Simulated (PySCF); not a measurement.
HGeO (SMILES [OH+]=[Ge]), charge +1, singlet, geometry from GFN2-xTB, with bond 3-1 at 3.0 times its length.

Input for PySCF:
```python
from pyscf import gto, scf

mol = gto.M(
    atom='''
O    -0.00000000   -0.00000000   -1.24787863
Ge    0.00000000    0.00000000    0.38151971
H     0.00000000    0.00000000   -4.18104805
''',
    basis='6-31g*',
    charge=1,
    verbose=4,
)

mf = scf.RHF(mol)
mf.kernel()
mo_i, mo_e, stable_i, stable_e = mf.stability(internal=True, external=True, return_status=True, nroots=6, tol=1e-6)
print('internally stable:', stable_i, ' externally stable:', stable_e)
if not stable_e:
    umf = mf.to_uhf() if not hasattr(mf, 'xc') else mf.to_uks()
    umf.scf_summary = {}
    umf.kernel(umf.make_rdm1(mo_e, umf.mo_occ))
mf.analyze()
```

Problem. What does this run give for the nuclear repulsion energy, number of basis functions, total energy, HOMO-LUMO gap, HOMO energy of the RHF solution, and is that solution stable?

Solution. 
The nuclear repulsion energy is 88.2955 Eh, the number of basis functions is 48 and the total energy is -2149.9814 Eh. The HOMO-LUMO gap is 4.90 eV. The HOMO energy comes out as -15.60 eV. These values belong to the RHF solution, which is internally stable but unstable towards UHF at this stretched O-H bond: the UHF run that follows ends lower, at -2150.0679 Eh, with a spin-contaminated <S²> of 1.035.
